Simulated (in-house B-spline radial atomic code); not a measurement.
Orbital energies and mean radii along the 21-electron series, configuration [Ar] 3d3. The effective charge is n√(-2ε), a non-relativistic measure. Computed with a radial B-spline atomic code at the basis-set limit: Dirac-Hartree-Fock, average of the configuration, finite nuclei.

For ions that NIST doesn't list, the configuration is carried over from the isoelectronic series.

```csv
ion,Z,energy of 2p1/2 (Eh),mean radius of 2p1/2 (bohr),energy of 3d5/2 (Eh),mean radius of 3d5/2 (bohr),effective charge of 2p1/2
Mt88+,109,-1582.71,0.033045,-477.66,0.10655,112.52
Ds89+,110,-1626.79,0.032386,-488.12,0.10542,114.08
Rg90+,111,-1672.12,0.031732,-498.7,0.10432,115.66
Cn91+,112,?,?,?,?,?
Fl93+,114,-1816.18,0.029799,-531.12,0.10113,120.54
Mc94+,115,-1867.14,0.029164,-542.16,0.10011,122.22
Lv95+,116,-1919.69,0.028532,-553.32,0.099108,123.93
Ts96+,117,?,?,?,?,?
Og97+,118,-2029.95,0.027279,-575.97,0.097161,127.43
```

Task: Fill in the row of Cn91+.

Result: energy of 2p1/2 (Eh): -1718.75; mean radius of 2p1/2 (bohr): 0.031083; energy of 3d5/2 (Eh): -509.39; mean radius of 3d5/2 (bohr): 0.10323; effective charge of 2p1/2: 117.26.

Task: Fill in the row of Ts96+.

Result: energy of 2p1/2 (Eh): -1973.93; mean radius of 2p1/2 (bohr): 0.027904; energy of 3d5/2 (Eh): -564.58; mean radius of 3d5/2 (bohr): 0.098126; effective charge of 2p1/2: 125.66.

Task: How does the screening of 2p1/2 change?

Result: Z less the effective charge goes from -3.52 at Z = 109 to -9.43 at Z = 118.

Time and hardware: 9 timed runs behind this took 0.32 to 0.81 s of wall time each (median 0.47 s), on one thread (processor not recorded).
